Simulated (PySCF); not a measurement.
## Ionisation energy of Fr⁶⁷⁺ by level of theory

Fr⁶⁷⁺ [Ar] 3d2 (3F) → Fr⁶⁸⁺ [Ar] 3d1 (2D), as a difference of total energies. All numbers are calculated (PySCF 2.14, the spin-free X2C one-electron Hamiltonian (Gaussian nucleus), in an uncontracted even-tempered set (17 s from 21 bohr⁻², ratio 2.5; 13 p from 27 bohr⁻², ratio 2.5; 7 d from 27 bohr⁻², ratio 2.5; 4 f from 94 bohr⁻², ratio 2.7; 3 g from 140 bohr⁻², ratio 2.7)). Correlated levels: outer shells: [Ne] frozen; virtual orbitals above 40 to 60 times the deepest correlated orbital energy dropped. The calculations carry no spin-orbit coupling.

| method | ionisation energy (eV) |
| --- | --- |
| UHF | 7766.3 |
| LDA | 7762.9 |
| PBE | 7764.9 |
| PBE0 | 7765.6 |
| r2SCAN | 7768.1 |
| TPSS | 7764.8 |
| TPSSh | 7765.1 |
| MP2 (outer shells) | 7765.9 |
| SCS-MP2 (outer shells) | 7765.9 |

Spin-orbit coupling is strong in these open shells (close to jj coupling). The scalar numbers leave it out and a first-order estimate fails, so it can dominate the gap to the real levels.

Breit and QED terms and the two-electron picture change are absent.

For comparison: 7850 ± 40 eV (theoretical estimate listed by NIST; NIST Atomic Spectra Database, ionization energies).
